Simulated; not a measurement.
Species: the seaborgium ion Sg2+. Configuration: [Rn] 5f14 6d2 7s1 7p1 (not the ground configuration).

All-electron calculation, scalar-relativistic Kohn-Sham, PBE, spin-polarised, spherical densities, finite nucleus; open shells are filled with parallel spins first (spin-orbit coupling, left out, can overturn this in heavy ions); Fermi nuclear charge, rms radius 5.97 fm (estimated from 0.836 A^(1/3) + 0.57 fm). Program: a radial shooting solver on a logarithmic mesh with Libxc functionals.

Energy parts (eV):
| part | energy |
|---|---|
| total | -1100789.30 |
| kinetic | 1394534.21 |
| electron-nucleus | -2875661.22 |
| Hartree | 397032.49 |
| exchange-correlation | -16694.78 |

Orbitals (lengths in bohr, moments of r in powers of bohr; <r^-3> diverges for s and p1/2; r(max) is where P^2 peaks):
[
 {"orbital": "1s up", "occ.": "1", "eigenvalue (eV)": "-165722.6", "<1/r>": "163.2", "r(max)": "0.006076", "<r^4>": "8.798e-08", "<r^-3>": "-"},
 {"orbital": "1s down", "occ.": "1", "eigenvalue (eV)": "-165722.6", "<1/r>": "163.2", "r(max)": "0.006076", "<r^4>": "8.798e-08", "<r^-3>": "-"},
 {"orbital": "2s up", "occ.": "1", "eigenvalue (eV)": "-32866.75", "<1/r>": "38.56", "r(max)": "0.03813", "<r^4>": "0.00001112", "<r^-3>": "-"},
 {"orbital": "2s down", "occ.": "1", "eigenvalue (eV)": "-32866.69", "<1/r>": "38.56", "r(max)": "0.03813", "<r^4>": "0.00001112", "<r^-3>": "-"},
 {"orbital": "2p up", "occ.": "3", "eigenvalue (eV)": "-25624.42", "<1/r>": "29.09", "r(max)": "0.03432", "<r^4>": "0.00001216", "<r^-3>": "89220"},
 {"orbital": "2p down", "occ.": "3", "eigenvalue (eV)": "-25624.36", "<1/r>": "29.09", "r(max)": "0.03432", "<r^4>": "0.00001216", "<r^-3>": "89220"},
 {"orbital": "3s up", "occ.": "1", "eigenvalue (eV)": "-8680.214", "<1/r>": "13.93", "r(max)": "0.1094", "<r^4>": "0.0003926", "<r^-3>": "-"},
 {"orbital": "3s down", "occ.": "1", "eigenvalue (eV)": "-8680.189", "<1/r>": "13.93", "r(max)": "0.1094", "<r^4>": "0.0003926", "<r^-3>": "-"},
 {"orbital": "3p up", "occ.": "3", "eigenvalue (eV)": "-6729.953", "<1/r>": "11.35", "r(max)": "0.1161", "<r^4>": "0.0005379", "<r^-3>": "22920"},
 {"orbital": "3p down", "occ.": "3", "eigenvalue (eV)": "-6729.928", "<1/r>": "11.35", "r(max)": "0.1161", "<r^4>": "0.0005379", "<r^-3>": "22920"},
 {"orbital": "3d up", "occ.": "5", "eigenvalue (eV)": "-5401.779", "<1/r>": "10.31", "r(max)": "0.09577", "<r^4>": "0.0004271", "<r^-3>": "2179"},
 {"orbital": "3d down", "occ.": "5", "eigenvalue (eV)": "-5401.736", "<1/r>": "10.31", "r(max)": "0.09577", "<r^4>": "0.0004271", "<r^-3>": "2179"},
 {"orbital": "4s up", "occ.": "1", "eigenvalue (eV)": "-2410.266", "<1/r>": "6.108", "r(max)": "0.2424", "<r^4>": "0.007439", "<r^-3>": "-"},
 {"orbital": "4s down", "occ.": "1", "eigenvalue (eV)": "-2410.209", "<1/r>": "6.108", "r(max)": "0.2424", "<r^4>": "0.007439", "<r^-3>": "-"},
 {"orbital": "4p up", "occ.": "3", "eigenvalue (eV)": "-1777.432", "<1/r>": "5.115", "r(max)": "0.2667", "<r^4>": "0.01138", "<r^-3>": "6482"},
 {"orbital": "4p down", "occ.": "3", "eigenvalue (eV)": "-1777.377", "<1/r>": "5.115", "r(max)": "0.2667", "<r^4>": "0.01138", "<r^-3>": "6482"},
 {"orbital": "4d up", "occ.": "5", "eigenvalue (eV)": "-1271.253", "<1/r>": "4.596", "r(max)": "0.2692", "<r^4>": "0.01387", "<r^-3>": "576.2"},
 {"orbital": "4d down", "occ.": "5", "eigenvalue (eV)": "-1271.188", "<1/r>": "4.597", "r(max)": "0.2692", "<r^4>": "0.01387", "<r^-3>": "576.2"},
 {"orbital": "4f up", "occ.": "7", "eigenvalue (eV)": "-779.7906", "<1/r>": "4.250", "r(max)": "0.2283", "<r^4>": "0.01323", "<r^-3>": "134.5"},
 {"orbital": "4f down", "occ.": "7", "eigenvalue (eV)": "-779.7306", "<1/r>": "4.250", "r(max)": "0.2283", "<r^4>": "0.01322", "<r^-3>": "134.5"},
 {"orbital": "5s up", "occ.": "1", "eigenvalue (eV)": "-600.7686", "<1/r>": "2.864", "r(max)": "0.4875", "<r^4>": "0.1138", "<r^-3>": "-"},
 {"orbital": "5s down", "occ.": "1", "eigenvalue (eV)": "-600.6410", "<1/r>": "2.864", "r(max)": "0.4875", "<r^4>": "0.1138", "<r^-3>": "-"},
 {"orbital": "5p up", "occ.": "3", "eigenvalue (eV)": "-394.0364", "<1/r>": "2.389", "r(max)": "0.5516", "<r^4>": "0.2007", "<r^-3>": "1761"},
 {"orbital": "5p down", "occ.": "3", "eigenvalue (eV)": "-393.9251", "<1/r>": "2.389", "r(max)": "0.5516", "<r^4>": "0.2006", "<r^-3>": "1760"},
 {"orbital": "5d up", "occ.": "5", "eigenvalue (eV)": "-215.2892", "<1/r>": "2.022", "r(max)": "0.6104", "<r^4>": "0.3662", "<r^-3>": "134.5"},
 {"orbital": "5d down", "occ.": "5", "eigenvalue (eV)": "-215.1658", "<1/r>": "2.023", "r(max)": "0.6104", "<r^4>": "0.3652", "<r^-3>": "134.5"},
 {"orbital": "5f up", "occ.": "7", "eigenvalue (eV)": "-51.7958", "<1/r>": "1.521", "r(max)": "0.7034", "<r^4>": "1.425", "<r^-3>": "19.73"},
 {"orbital": "5f down", "occ.": "7", "eigenvalue (eV)": "-51.4435", "<1/r>": "1.528", "r(max)": "0.7028", "<r^4>": "1.364", "<r^-3>": "19.90"},
 {"orbital": "6s up", "occ.": "1", "eigenvalue (eV)": "-112.7508", "<1/r>": "1.244", "r(max)": "0.9983", "<r^4>": "2.406", "<r^-3>": "-"},
 {"orbital": "6s down", "occ.": "1", "eigenvalue (eV)": "-112.0908", "<1/r>": "1.250", "r(max)": "0.9967", "<r^4>": "2.357", "<r^-3>": "-"},
 {"orbital": "6p up", "occ.": "3", "eigenvalue (eV)": "-62.3690", "<1/r>": "0.9557", "r(max)": "1.217", "<r^4>": "6.311", "<r^-3>": "296.5"},
 {"orbital": "6p down", "occ.": "3", "eigenvalue (eV)": "-61.0648", "<1/r>": "0.9655", "r(max)": "1.211", "<r^4>": "6.060", "<r^-3>": "304.3"},
 {"orbital": "6d up", "occ.": "2", "eigenvalue (eV)": "-23.7329", "<1/r>": "0.6330", "r(max)": "1.662", "<r^4>": "33.63", "<r^-3>": "11.91"},
 {"orbital": "6d down", "occ.": "0", "eigenvalue (eV)": "-21.4803", "<1/r>": "0.6455", "r(max)": "1.634", "<r^4>": "31.51", "<r^-3>": "12.62"},
 {"orbital": "6f up", "occ.": "0", "eigenvalue (eV)": "-5.8950", "<1/r>": "0.2409", "r(max)": "4.221", "<r^4>": "1291", "<r^-3>": "0.2403"},
 {"orbital": "7s up", "occ.": "1", "eigenvalue (eV)": "-24.7047", "<1/r>": "0.4889", "r(max)": "2.345", "<r^4>": "78.54", "<r^-3>": "-"},
 {"orbital": "7s down", "occ.": "0", "eigenvalue (eV)": "-22.0665", "<1/r>": "0.4918", "r(max)": "2.336", "<r^4>": "76.93", "<r^-3>": "-"},
 {"orbital": "7p up", "occ.": "1", "eigenvalue (eV)": "-15.2771", "<1/r>": "0.3692", "r(max)": "3.068", "<r^4>": "237.2", "<r^-3>": "42.74"},
 {"orbital": "7d up", "occ.": "0", "eigenvalue (eV)": "-7.6274", "<1/r>": "0.2445", "r(max)": "4.821", "<r^4>": "1327", "<r^-3>": "1.950"}
]

The highest occupied level is 7p up at -15.277 eV. The configuration is held as typed, so some empty levels lie below it. The density falls to 0.001 e/bohr^3 at r = 4.47 bohr. Summed over all electrons, <r^2> = 67.50 bohr^2, which gives a Langevin (diamagnetic) susceptibility term of -53.5 x 10^-6 cm^3/mol. The spin density at the nucleus is 978 e/bohr^3 (1s 2, 2s -2, 3s 2, 4s 2, 5s 2, 6s -72, 7s 1044). Spin moment in Bohr magnetons: 4. The electron density at the nucleus is 2.341e+07 e/bohr^3 (large components only).

Run time: the calculation behind this took 0.37 s of wall time on one thread (processor not recorded).
